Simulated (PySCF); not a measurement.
C4H5Se (doublet state).
Cartesian coordinates in Å at the GFN2-xTB level; atoms count from 1:
```xyz
10
C4H5Se angstrom
Se     2.959    0.796    0.095
C      1.557   -0.411   -0.252
C      0.283   -0.124   -0.065
C     -0.734    0.838    0.351
C     -1.115   -0.548   -0.131
H      1.870   -1.378   -0.625
H     -0.828    1.065    1.404
H     -0.937    1.685   -0.289
H     -1.470   -1.268    0.593
H     -1.576   -0.651   -1.104
```

The species is `[Se]=C[C]1CC1` [radical].

Level of theory: UKS B3LYP, def2-TZVP with uncontracted s and p shells and three added tight s functions on Se, pcH-1 on C H, non-relativistic, mean-field spin-orbit, GIAO (PySCF 2.14.0). One conformer (not necessarily the lowest) at the GFN2-xTB geometry, without solvent, vibrations or thermal averaging. Scalar relativity, which matters for contact couplings of copper and heavier atoms, is left out. A GFN2-xTB geometry isn't a minimum of the functional, and hyperfine couplings can be far from their values at a DFT geometry, by a factor of two or more for some ions and for spin on atoms past the first row.

Output of the driver script. Atoms in this output count from 0.

```
UKS, coarse grid
  cycle   1  E = -2556.91042618  |g| = 1.45e+00
  cycle   2  E = -2556.92309893  |g| = 5.39e-01
  cycle   3  E = -2556.93769062  |g| = 2.98e-01
  cycle   4  E = -2556.95638537  |g| = 8.50e-02
  cycle   5  E = -2556.96091240  |g| = 1.87e-02
  cycle   6  E = -2556.96108155  |g| = 5.23e-03
  cycle   7  E = -2556.96110376  |g| = 1.53e-03
  cycle   8  E = -2556.96110618  |g| = 1.13e-03
  cycle   9  E = -2556.96110646  |g| = 4.12e-04
UKS, final grid
  cycle   1  E = -2556.96113981  |g| = 5.88e-04
  cycle   2  E = -2556.96113944  |g| = 1.06e-03
  cycle   3  E = -2556.96114002  |g| = 7.54e-05
  cycle   4  E = -2556.96114002  |g| = 4.98e-05
  cycle   5  E = -2556.96114003  |g| = 1.41e-05
E = -2556.96114003 Eh   <S^2> = 0.7621 (exact 0.7500)
g shifts (ppm)      1          2          3
  rmc          -218       -218       -218
  gc            -34         50         45
  oz_so         752      51966    1198509
  total         500      51799    1198338
hyperfine (MHz)  atom isotope    a_iso     a_fc   dipolar eigenvalues
    0  77Se     -30.12     -30.12   -348.49   -338.88    687.37
    1   13C     -26.14     -26.14     -9.65      3.27      6.39
    2   13C      26.96      26.96    -26.54    -24.15     50.70
    3   13C      -8.70      -8.70     -0.99      0.01      0.98
    4   13C      -9.53      -9.53     -1.70      0.42      1.28
    5    1H       3.20       3.20     -3.28     -0.03      3.30
    6    1H      24.60      24.60     -1.93     -1.07      3.00
    7    1H      24.52      24.52     -1.93     -1.07      3.00
    8    1H      28.65      28.65     -1.71     -1.54      3.25
    9    1H      28.58      28.58     -1.72     -1.54      3.26
```

Task: Can this result be taken as it stands? Point to the evidence in the output.

Result: No. The largest g shift is +1.198, past the limit of 0.4 at which the run flags a species with elements past argon. The orbital-Zeeman/spin–orbit term is second order, a sum of spin–orbit matrix elements over excitation energies, so it grows and becomes less reliable as an excited state comes close; a shift this large should be checked with a method that treats spin–orbit coupling variationally or among several states. The contact and dipolar couplings don't rest on that expansion, but they belong to the state that the SCF found, and a close-lying state with the spin in another orbital would have other couplings; no stability test was run. The run left out the spin–orbit part of the hyperfine coupling.

Task: Where is the spin in this solution (atoms counted from 1)?

Result: The Mulliken spin populations are largest on Se1 (+0.82), C3 (+0.30) and C2 (-0.13). The positive populations add up to 1.17 and the negative ones to -0.17, together 2S = 1. ⟨S²⟩ = 0.7621 against the exact 0.7500, so spin contamination is small. C3, the radical centre as drawn in `[Se]=C[C]1CC1`, holds a spin population of +0.30 out of 1.

Task: Average a_iso over equivalent nuclei, turn it into first-order splittings with g = 2.0023, and give the multiplets for abundant isotopes (0.05 mT or more).

Result: 
```tsv
nuclei (from 1)	isotope	I	position	a_iso (MHz)	|a| (mT)	splits into
H9/H10	1H	1/2	4 bonds from Se1	28.6	1.02	1:2:1 triplet
H7/H8	1H	1/2	4 bonds from Se1	24.6	0.88	1:2:1 triplet
H6	1H	1/2	2 bonds from Se1, on C2 of spin population -0.13	3.2	0.11	1:1 doublet
```

Class means assume fast exchange of nuclei equivalent by connectivity; if that motion is slow, each nucleus keeps its own coupling. C4 and C5, with what hangs on them, aren't averaged: C3 is flat or nearly so (angle sum 360°), and its turn about the short C3–C2 bond (1.32 Å) is taken as slow.

The run took 71 s wall (grids of density and orbitals included) on one thread, Arm Neoverse V1 (aarch64), on a shared host, and the process peaked at 0.93 GiB of memory.
